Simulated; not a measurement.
The numbers below are computed, except where a source is named.
Species: Cf III. Configuration: [Xe] 4f14 5d10 5f11 6s1 6p6 (not the ground configuration).

Level of theory: scalar-relativistic Kohn-Sham, LDA (Slater exchange, Perdew-Wang correlation), spin-unpolarised, spherical densities, point nucleus (a radial shooting solver on a logarithmic mesh with Libxc functionals).

Energy parts (hartree):
part                       energy
total                 -32927.0957
kinetic                39980.4071
electron-nucleus      -84489.8763
Hartree                12096.5564
exchange-correlation    -514.1828

Orbitals (lengths in bohr, moments of r in powers of bohr; <r^-3> diverges for s and p1/2; r(90%) holds 90 % of the orbital's charge):
\begin{tabular}{lrrrrr}
orbital & occ. & eigenvalue (hartree) & <r^-3> & <r^4> & r(90%) \\ \hline
1s & 2 & -4988.776 & - & 1.381e-07 & 0.0231 \\
2s & 2 & -956.4814 & - & 0.00001831 & 0.0814 \\
2p & 6 & -774.5058 & 62490 & 0.00001796 & 0.0809 \\
3s & 2 & -246.6126 & - & 0.0006450 & 0.197 \\
3p & 6 & -196.9042 & 15540 & 0.0008132 & 0.210 \\
3d & 10 & -158.2224 & 1622 & 0.0006334 & 0.198 \\
4s & 2 & -65.40628 & - & 0.01263 & 0.413 \\
4p & 6 & -49.23167 & 4227 & 0.01822 & 0.453 \\
4d & 10 & -34.51707 & 407.0 & 0.02246 & 0.479 \\
4f & 14 & -19.43285 & 93.35 & 0.02339 & 0.485 \\
5s & 2 & -15.29020 & - & 0.2094 & 0.829 \\
5p & 6 & -10.12964 & 1077 & 0.3560 & 0.948 \\
5d & 10 & -5.14957 & 86.21 & 0.7011 & 1.13 \\
6s & 1 & -2.61279 & - & 5.190 & 1.85 \\
6p & 6 & -1.43008 & 160.0 & 14.10 & 2.39 \\
5f & 11 & -0.67487 & 9.519 & 7.088 & 1.94 \\
7s & 0 & -0.57335 & - & 197.9 & 4.62 \\
6d & 0 & -0.49593 & 5.459 & 107.1 & 3.99 \\
7p & 0 & -0.36320 & 21.86 & 607.3 & 6.13 \\
6f & 0 & -0.14283 & 0.1298 & 5668 & 10.8 \\
\end{tabular}

The highest occupied level is 5f at -18.364 eV. Summed over all electrons, <r^2> = 54.34 bohr^2, which gives a Langevin (diamagnetic) susceptibility term of -43 x 10^-6 cm^3/mol. The density falls to 0.001 e/bohr^3 at r = 3.60 bohr.

Cost: the calculation behind this took 0.29 s (wall time) on one thread (processor not recorded).
